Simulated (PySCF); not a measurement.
Species: C7H7NO2.
Atom-mapped SMILES: `[CH3:1]/[N:2]=[CH:3]/[c:4]1[cH:5][cH:6][cH:7][c:8](=[O:9])[o:10]1`

Geometry (GFN2-xTB, Å), atoms numbered from 1 in this order:
```xyz
17
C7H7NO2 angstrom
C      3.413   -0.022    0.169
N      2.017    0.000    0.444
C      1.180   -0.013   -0.501
C     -0.251    0.006   -0.235
C     -0.790    0.043    1.015
C     -2.200    0.044    1.143
C     -2.974    0.014    0.032
C     -2.389   -0.018   -1.293
O     -2.989   -0.043   -2.336
O     -1.008   -0.021   -1.342
H      3.656   -0.045   -0.901
H      3.860    0.860    0.630
H      3.840   -0.897    0.662
H      1.455   -0.041   -1.563
H     -0.134    0.067    1.867
H     -2.643    0.068    2.128
H     -4.051    0.010    0.072
```

Definitions: NICS(0) = −σiso at the ring centroid; NICS(1) = −σiso and NICS(1)zz = −σzz at ±1 Å along the ring normal z. Level: GIAO PBE0/pcSseg-1 (PySCF, non-relativistic, gas phase) on the GFN2-xTB geometry, one conformer.

Ring bond lengths (Å), with Mayer bond orders in brackets: C4–C5 1.362 (1.54), C5–C6 1.416 (1.19), C6–C7 1.354 (1.60), C7–C8 1.448 (1.14), C8–O10 1.382 (0.94), O10–C4 1.342 (1.05).

Task: What do the NICS probes read (ppm)?

Result: 
```tsv
ring	type	NICS(0)	NICS(1), two faces	NICS(1)zz, two faces	rms pucker (Å)	centre to ring atoms, mean (Å)
C4–C5–C6–C7–C8–O10	6-membered ring with O; bonds drawn aromatic by RDKit's count	-0.9	-4.1 / -4.1	-6.9 / -7.0	0.00	1.38
```

Task: What can be read from them?

Result: 
- C4–C5–C6–C7–C8–O10: mean NICS(1)zz -6.9 ppm, shielded. That is too small in size for a clear verdict by the NICS criterion.

Task: And the bond-length index? HOMA = 1 − mean of α(R − Ropt)² over the ring bonds, with Krygowski's 1993 parameters (CC: Ropt 1.388 Å, α 257.7 Å⁻²; CO: Ropt 1.265 Å, α 157.38 Å⁻²).

Result: 
- C4–C5–C6–C7–C8–O10: HOMA 0.22; the largest term is that of C8–O10, α(R − Ropt)² = 2.16. The geometric and the magnetic index point the same way.

Task: What is the mean of the two in-plane components of NICS at the second NICS(1) probe listed for ring C4–C5–C6–C7–C8–O10, 1 Å off the ring?

Result: The isotropic value is a third of the trace: (3 × -4.1 − (-7.0))/2 = -2.6 ppm.

Task: List the ring angles and the Hirshfeld charges of the ring atoms.

Result: 
- C4–C5–C6–C7–C8–O10: C4 122.3° (+0.089 e), C5 118.5° (-0.069 e), C6 119.7° (-0.019 e), C7 121.3° (-0.062 e), C8 115.9° (+0.184 e), O10 122.3° (-0.066 e); sum 720.0° against 720° for a flat convex ring.

Time: 38 s wall; peak memory 0.98 GiB. Hardware: one thread, Arm Neoverse V1 (aarch64), no GPU (shared host). This is the whole shielding run at PBE0/pcSseg-1, SCF included.
